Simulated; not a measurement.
The gradient vanishes at this geometry of Ge2H4Si (point group Cs).

```xyz
7

Ge     1.1671    -0.0619     0.0079
Si    -1.1725    -0.1176     0.0273
Ge    -0.1170     2.1239    -0.4162
H      1.9496    -0.1826     1.3351
H      1.9404    -0.6761    -1.1808
H     -1.8883    -0.7823    -1.1068
H     -1.8795    -0.3035     1.3335
```
Charge 0, spin multiplicity 1.

**Question.** Is this stationary point a minimum or a saddle point for PBE/def2-TZVP, restricted? Give the evidence from the Hessian.

**Answer.** First-order saddle, 166i cm⁻¹. Modes (cm⁻¹): 166i, 101, 197, 260, 317, 321, 387, 539, 598, 771, 835, 2052 (the lowest ones). The lowest imaginary mode moves mainly H6, H7, H4, H5. Stepping along it and relaxing lowers the energy by 6.15 kcal/mol: the bonds are kept (that point against this one: Ge–Ge 2.40 against 2.57 Å; Ge1–Si 2.65 against 2.34 Å; Ge3–Si 2.34 against 2.52 Å; sorted bond angles differing by up to 33°; H–Ge–Ge–Si torsions 37/129° against 111°), and the point group is then C1 (minimum). Another start of this set ends 0.46 kcal/mol lower than the final point (bonds 1 Ge–Ge, 1 Ge–H, 2 Ge–Si, 3 H–Si; Cs).
